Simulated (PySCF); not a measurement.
AlH₆P, neutral, multiplicity 1. Atoms are numbered in the order given.

```xyz
8

Al     0.0000     0.0000     1.3769
H      1.3824    -0.7981     1.5593
H      0.0000     1.5962     1.5593
H     -1.3824    -0.7981     1.5593
P      0.0000     0.0000    -1.1379
H      1.0714     0.6186    -1.8363
H     -1.0714     0.6186    -1.8363
H      0.0000    -1.2371    -1.8363
```

Coordinates come from a PBE-D3(BJ)/def2-TZVP optimisation.

Method: PBE0/pcSseg-2 run with PySCF.

GIAO shieldings, no solvent; atoms alike by connectivity are averaged. δ = σ(ref) − σ: ¹H against TMS (σ = 31.54 ppm); ³¹P against PH3 (σ = 579.7 ppm), references at their B3LYP-D3(BJ)/def2-TZVP geometries, non-relativistic.

Computed chemical shifts:
| nucleus | atoms | count | δ (ppm) |
|---|---|---|---|
| ¹H | H2, H3, H4 | 3 | 4.25 |
| ¹H | H6, H7, H8 | 3 | 3.82 |
| ³¹P | P5 | 1 | 72.2 |
